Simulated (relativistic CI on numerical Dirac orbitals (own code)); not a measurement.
## One change at a time: At18+

Base calculation: Dirac-Coulomb-Breit CI, KLI orbitals optimised for each configuration, model QED, unscaled Slater integrals.

CI space (outside the closed core [Kr] 4d10): 4f14 5s2 5p5, 4f14 5s 5p6, 4f14 5s2 5p4 5d, 4f14 5s 5p5 5d, 4f13 5s2 5p6, 4f14 5s2 5p4 5f, 4f14 5s 5p5 5f, 4f14 5s2 5p4 5g, 4f14 5s2 5p4 6s, 4f14 5p6 5d, 4f14 5s 5p4 5d2, 4f13 5s2 5p5 5d, 4f14 5s 5p5 5g, 4f14 5s2 5p4 6p, 4f14 5s2 5p3 5d 5f, 4f14 5p6 6s, 4f14 5s2 5p4 6d, 4f14 5s 5p5 6s, 4f14 5p6 5f, 4f14 5s 5p4 5d 6s, 4f14 5s2 5p3 5f 6s, 4f14 5s 5p5 6p, 4f14 5s2 5p3 5d2, 4f14 5s2 5p2 5d3, 4f14 5s 5p3 5d3, 4f14 5s2 5p2 5d2 5f, 4f14 5s 5p3 5d2 5f, 4f14 5p5 5d2, 4f14 5p4 5d3, 4f13 5p6 5d2, 4f14 5p4 5d2 5f, 4f14 5s2 5p3 5d 6s, 4f14 5s2 5p2 5d2 6s, 4f14 5s 5p3 5d2 6s, 4f14 5s2 5p2 5d 5f 6s, 4f14 5s 5p3 5d 5f 6s, 4f14 5s2 5p3 6s2, 4f14 5s2 5p2 5d 6s2, 4f14 5s 5p3 5d 6s2, 4f14 5s2 5p2 5f 6s2, 4f14 5s 5p3 5f 6s2. Double excitations out of closed p, d and f shells are left out; levels of such configurations are missing from the list, as are those of other unlisted configurations, and high levels can miss mixing partners. These lack a partner that the ground configuration has and come out too high: 4f14 5s2 5p4 5g, 4f13 5s2 5p5 5d, 4f14 5s 5p5 5g, 4f14 5s2 5p4 6p, 4f14 5s2 5p4 6d.

Variants: (1) QED terms removed. Shifts of the energy above 4f14 5s2 5p5 2P°_3/2, in cm⁻¹, for the lowest level and the first level of each name with at least 55 % of one term (blank where a level changes its place among those of its configuration and J or its character, or is not in the variant):

| Level | Base | Δ(1) |
| --- | --- | --- |
| 4f14 5s2 5p5 2P°_3/2 | 0 | 0 |
| 4f14 5s2 5p5 2P°_1/2 | 291329 | -179 |
| 4f14 5s2 5p4 5d 2D_3/2 | 664405 | +622 |
| 4f14 5s2 5p4 5d 4F_9/2 | 669369 | +503 |
| 4f14 5s2 5p4 5d 4D_1/2 | 881613 | +462 |
| 4f14 5s2 5p4 5d 2G_7/2 | 924786 | +457 |
| 4f14 5s2 5p4 5d 2G_9/2 | 970913 | +333 |
| 4f13 5s2 5p6 2F°_7/2 | 1018591 | -1201 |
| 4f13 5s2 5p6 2F°_5/2 | 1070285 | -1389 |
| 4f14 5s 5p5 5d 4P°_1/2 | 1279676 | +2875 |
| 4f14 5s2 5p4 6s 4P_5/2 | 1332505 | -1184 |
| 4f14 5s2 5p4 6s 2P_3/2 | 1343510 | -1182 |
| 4f14 5s 5p5 5d 4F°_9/2 | 1351097 | +2813 |

At this charge energies of transitions that change n are usually good to better than 1 %, and those within a shell (Δn = 0) to a few per cent.

Ionisation energy from the two ground configurations alone: base 463.997 eV. The NIST ASD value (theoretical) is 481 eV. The gap of more than 2 % comes from missing correlation, or from a tabulated value that is itself an estimate.

LS names give the leading component of a level, which can be under half, so a name can repeat, a term be missing and a line seem to break the LS rules.

Time and hardware: of two timed runs behind this, the shorter took 12 s of wall time and the longer 13 s, on one thread of AMD EPYC 9R45 (Zen 5). The hosts were shared with other jobs, which can slow a run.
